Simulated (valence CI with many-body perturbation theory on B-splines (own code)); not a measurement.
E1 transitions of Ts³⁵⁺

Level of theory: relativistic CI+MBPT: four valence electrons over a frozen Dirac-Fock core [Xe] 4f14 5d10, a basis of 7 s, 7 p, 7 d, 7 f, 4 g, 2 h functions for each j, with the one-electron correlation potential Σ1, the two-electron term Σ2, the three-electron term Σ3, Breit, model QED; selected CI, second order for the rest, scaled by the run's own slope (own B-spline code, finite nucleus).

The last digits are not significant, and no measured levels were compared; by estimate large intervals hold to a few tenths of a per cent, small ones and those within an open d or f shell to about a per cent. The start configuration was taken from a lighter ion of the sequence.

Lines 201 to 250 of 531 in falling wavelength, among levels below 66.063 eV, chosen from the strongest by gf and those to the six lowest levels. Wavelengths and rates use the calculated energies. Electric multipoles are in the length gauge, E1 and E2 with the static RPA response of the core. Weak lines are less certain than strong ones. Lines between different terms over intervals too small for the method are left out, as are lines whose strength nearly cancels. Where a level lies close to another of its J and parity, the split of strength between their lines is uncertain. The highest levels of a list are the least certain.

Levels are named by their leading jj configuration (3d3/2^4 stands for four electrons in 3d with j = 3/2), which in mixed levels can hold well under half, so a name can repeat and another be missing. Letters in brackets count levels of one name in rising energy.

| λ vac (Å) | Upper | Lower | A (s⁻¹) | log gf | Branch % |
| --- | --- | --- | --- | --- | --- |
| 556.3 | (5f5/2 5f7/2^2 6s) J=6 [d] | (5f5/2^2 5f7/2^2) J=5 [c] | 5.63e+04 | -4.47 | 4.4 |
| 556.0 | (5f5/2 5f7/2^2 6s) J=4 [a] | (5f5/2^2 5f7/2^2) J=5 [a] | 8.48e+04 | -4.45 | 12.8 |
| 551.9 | (5f5/2^2 5f7/2 6s) J=7 [a] | (5f5/2^3 5f7/2) J=6 [a] | 4.48e+04 | -4.51 | 60.8 |
| 551.7 | (5f5/2^2 5f7/2 6s) J=1 [a] | (5f5/2^3 5f7/2) J=2 [a] | 3.18e+05 | -4.36 | 49.4 |
| 551.0 | (5f5/2 5f7/2^2 6s) J=7 [c] | (5f5/2^2 5f7/2^2) J=6 [c] | 1.56e+05 | -3.97 | 15.3 |
| 548.1 | (5f7/2^4) J=2 [a] | (5f5/2^3 6s) J=3 | 1.44e+05 | -4.49 | 16.6 |
| 546.6 | (5f5/2 5f7/2^2 6s) J=8 [a] | (5f5/2^2 5f7/2^2) J=8 [a] | 3.65e+04 | -4.56 | 4.6 |
| 546.3 | (5f5/2^2 5f7/2 6s) J=3 [a] | (5f5/2^3 5f7/2) J=4 [a] | 5.88e+04 | -4.73 | 10.0 |
| 545.6 | (5f5/2^2 5f7/2 6s) J=3 [b] | (5f5/2^3 5f7/2) J=3 [b] | 2.65e+05 | -4.08 | 20.3 |
| 543.6 | (5f5/2 5f7/2^2 6s) J=7 [c] | (5f5/2^2 5f7/2^2) J=7 [b] | 6.48e+04 | -4.37 | 6.4 |
| 543.3 | (5f5/2^2 5f7/2 6s) J=5 [b] | (5f5/2^3 5f7/2) J=4 [a] | 3.38e+04 | -4.78 | 12.2 |
| 541.9 | (5f5/2 5f7/2 6s^2) J=3 | (5f5/2^2 5f7/2 6s) J=2 [c] | 1.71e+05 | -4.28 | 13.0 |
| 541.4 | (5f5/2 5f7/2^2 6s) J=6 [b] | (5f5/2^2 5f7/2^2) J=5 [a] | 7.64e+04 | -4.36 | 6.7 |
| 541.0 | (5f5/2 5f7/2^2 6s) J=6 [c] | (5f5/2^2 5f7/2^2) J=5 [b] | 8.34e+04 | -4.32 | 10.9 |
| 541.0 | (5f5/2^2 5f7/2 6s) J=2 [b] | (5f5/2^3 5f7/2) J=3 [a] | 3.04e+05 | -4.18 | 35.4 |
| 540.9 | (5f5/2^2 5f7/2 6s) J=6 [c] | (5f5/2^3 5f7/2) J=5 [b] | 5.71e+05 | -3.49 | 68.3 |
| 540.0 | (5f5/2 5f7/2^2 6s) J=5 [c] | (5f5/2^2 5f7/2^2) J=4 [b] | 3.02e+05 | -3.84 | 11.8 |
| 538.6 | (5f5/2^2 5f7/2 6s) J=5 [d] | (5f5/2^3 5f7/2) J=4 [b] | 9.72e+05 | -3.33 | 68.3 |
| 538.4 | (5f5/2^2 5f7/2 6s) J=5 [c] | (5f5/2^3 5f7/2) J=5 [b] | 3.24e+05 | -3.81 | 32.0 |
| 537.0 | (5f5/2 5f7/2^2 6s) J=4 [f] | (5f5/2^2 5f7/2^2) J=3 [e] | 3.76e+05 | -3.83 | 9.5 |
| 536.8 | (5f5/2 5f7/2^2 6s) J=4 [f] | (5f5/2^2 5f7/2^2) J=5 [e] | 3.05e+05 | -3.93 | 7.7 |
| 535.4 | (5f5/2^2 5f7/2 6s) J=3 [b] | (5f5/2^3 5f7/2) J=3 [a] | 1.01e+05 | -4.52 | 7.7 |
| 535.1 | (5f5/2^2 5f7/2 6s) J=4 [c] | (5f5/2^3 5f7/2) J=3 [b] | 2.43e+05 | -4.03 | 34.2 |
| 532.6 | (5f7/2^3 6s) J=3 | (5f5/2^2 5f7/2^2) J=2 [g] | 1.08e+05 | -4.49 | 1.8 |
| 531.5 | (5f7/2^3 6s) J=6 | (5f5/2 5f7/2^3) J=5 [a] | 9.75e+04 | -4.27 | 5.6 |
| 530.9 | (5f5/2^2 5f7/2 6s) J=2 [c] | (5f5/2^3 5f7/2) J=2 [b] | 1.37e+05 | -4.54 | 12.2 |
| 529.6 | (5f5/2 5f7/2^2 6s) J=3 [e] | (5f5/2^2 5f7/2^2) J=3 [e] | 4.46e+05 | -3.88 | 13.1 |
| 528.4 | (5f5/2 5f7/2^2 6s) J=3 [a] | (5f5/2^2 5f7/2^2) J=4 [a] | 1.52e+05 | -4.35 | 11.4 |
| 527.1 | (5f5/2^2 5f7/2 6s) J=4 [e] | (5f5/2^3 5f7/2) J=3 [c] | 1.28e+05 | -4.32 | 17.7 |
| 526.9 | (5f5/2^2 5f7/2 6s) J=1 [a] | (5f5/2^3 5f7/2) J=1 [a] | 3.86e+04 | -5.32 | 6.0 |
| 526.8 | (5f5/2 5f7/2 6s^2) J=6 | (5f5/2^2 5f7/2 6s) J=5 [d] | 1.56e+05 | -4.07 | 11.0 |
| 525.8 | (5f5/2^2 5f7/2 6s) J=8 | (5f5/2^3 5f7/2) J=8 | 2.91e+05 | -3.69 | 68.6 |
| 525.4 | (5f5/2^2 5f7/2 6s) J=4 [a] | (5f5/2^3 5f7/2) J=5 [a] | 2.00e+04 | -5.13 | 7.8 |
| 525.3 | (5f5/2^2 5f7/2 6s) J=4 [c] | (5f5/2^3 5f7/2) J=3 [a] | 1.21e+05 | -4.35 | 17.0 |
| 525.0 | (5f5/2 5f7/2 6s^2) J=5 | (5f5/2^2 5f7/2 6s) J=6 [b] | 8.26e+04 | -4.43 | 9.5 |
| 524.8 | (5f5/2^2 5f7/2 6s) J=4 [d] | (5f5/2^3 5f7/2) J=4 [b] | 8.05e+05 | -3.52 | 46.6 |
| 524.7 | (5f5/2^3 6s) J=2 [b] | (5f5/2^4) J=2 | 4.95e+04 | -4.99 | 67.4 |
| 523.4 | (5f5/2 5f7/2^2 6s) J=4 [b] | (5f5/2^2 5f7/2^2) J=5 [a] | 2.45e+05 | -4.04 | 11.3 |
| 523.1 | (5f7/2^3 6s) J=4 | (5f5/2 5f7/2^3) J=5 [a] | 2.93e+05 | -3.97 | 10.9 |
| 522.4 | (5f5/2 5f7/2^2 6s) J=3 [d] | (5f5/2^2 5f7/2^2) J=3 [c] | 9.19e+04 | -4.58 | 1.9 |
| 522.4 | (5f5/2 5f7/2^2 6s) J=3 [f] | (5f5/2^2 5f7/2^2) J=2 [f] | 1.32e+05 | -4.42 | 3.3 |
| 521.7 | (5f5/2 5f7/2^2 6s) J=1 [b] | (5f5/2^2 5f7/2^2) J=0 [a] | 3.12e+05 | -4.42 | 14.3 |
| 520.6 | (5f5/2 5f7/2^2 6s) J=2 [e] | (5f5/2^2 5f7/2^2) J=2 [f] | 2.26e+05 | -4.34 | 7.8 |
| 518.5 | (5f5/2 5f7/2^2 6s) J=4 [b] | (5f5/2^2 5f7/2^2) J=4 [a] | 1.55e+05 | -4.25 | 7.1 |
| 518.3 | (5f5/2 5f7/2^2 6s) J=4 [c] | (5f5/2^2 5f7/2^2) J=4 [b] | 1.46e+05 | -4.28 | 8.2 |
| 518.2 | (5f5/2 5f7/2^2 6s) J=6 [d] | (5f5/2^2 5f7/2^2) J=7 [b] | 1.56e+05 | -4.09 | 12.3 |
| 517.8 | (5f5/2^2 5f7/2 6s) J=8 | (5f5/2^3 5f7/2) J=7 | 1.30e+05 | -4.05 | 30.6 |
| 517.1 | (5f7/2^3 6s) J=5 [b] | (5f5/2 5f7/2^3) J=6 [a] | 5.92e+04 | -4.58 | 1.8 |
| 516.8 | (5f7/2^3 6s) J=6 | (5f5/2^2 5f7/2^2) J=6 [f] | 7.76e+04 | -4.39 | 4.5 |
| 515.6 | (5f7/2^3 6s) J=2 | (5f5/2 5f7/2^3) J=1 [a] | 2.26e+05 | -4.35 | 10.1 |

Question: How does gf follow from A for the line at 536.8 Å?

Answer: gf = 1.4992 × (2J+1)_upper × A / σ², with σ = 186294 cm⁻¹ and 2J+1 = 9: gf = 0.000118.

Run time: the run behind this took 3.9 min (wall time) on one thread of Intel Xeon at 2.3 GHz. The host was shared, so the time is rough.
